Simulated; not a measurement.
Bk1.7+, 95.3 electrons, occupied as [He] 2s(up 1, down 0.3) 2p6 3s2 3p6 3d10 4s2 4p6 4d10 4f14 5s2 5p6 5d10 5f9 6s2 6p6 7s1 (fractional occupations, a model configuration).

Calculated with a radial shooting solver on a logarithmic mesh with Libxc functionals: scalar-relativistic Kohn-Sham, PBE, spin-polarised, spherical densities, point nucleus; open shells are filled with parallel spins first (spin-orbit coupling, left out, can overturn this in heavy ions).

Energy parts (hartree):
total: -31425.9046
kinetic: 37846.4131
electron-nucleus: -80375.5369
Hartree: 11613.3434
exchange-correlation: -510.1242

Orbitals (lengths in bohr, moments of r in powers of bohr; <r^-3> diverges for s and p1/2):
orbital  occ.  eigenvalue (hartree)  <r^-3>
1s up       1             -4878.008       -
1s down     1             -4877.305       -
2s up       1             -937.2609       -
2s down   0.3             -936.4588       -
2p up       3             -763.7759   60160
2p down     3             -763.0842   60150
3s up       1             -242.0619       -
3s down     1             -241.9310       -
3p up       3             -194.3889   15020
3p down     3             -194.2902   15020
3d up       5             -157.0343    1597
3d down     5             -156.8879    1594
4s up       1             -64.21965       -
4s down     1             -64.17604       -
4p up       3             -48.63825    4080
4p down     3             -48.60704    4078
4d up       5             -34.28531   399.9
4d down     5             -34.23836   399.0
4f up       7             -19.33630   92.27
4f down     7             -19.31190   92.23
5s up       1             -15.07245       -
5s down     1             -14.99019       -
5p up       3             -10.11699    1028
5p down     3             -10.01697    1035
5d up       5              -5.24847   84.14
5d down     5              -5.12960   84.62
6s up       1              -2.63028       -
6s down     1              -2.52741       -
6p up       3              -1.45330   161.9
6p down     3              -1.37586   155.8
5f up       7              -0.77848   9.961
5f down     2              -0.66787   9.772
7s up       1              -0.55159       -
7s down     0              -0.50464       -

The highest occupied level is 7s up at -15.010 eV. Spin moment in Bohr magnetons: 6.7. The density falls to 0.001 e/bohr^3 at r = 4.24 bohr.

Run time: the run behind this took 0.34 s of wall time on one thread (processor not recorded).
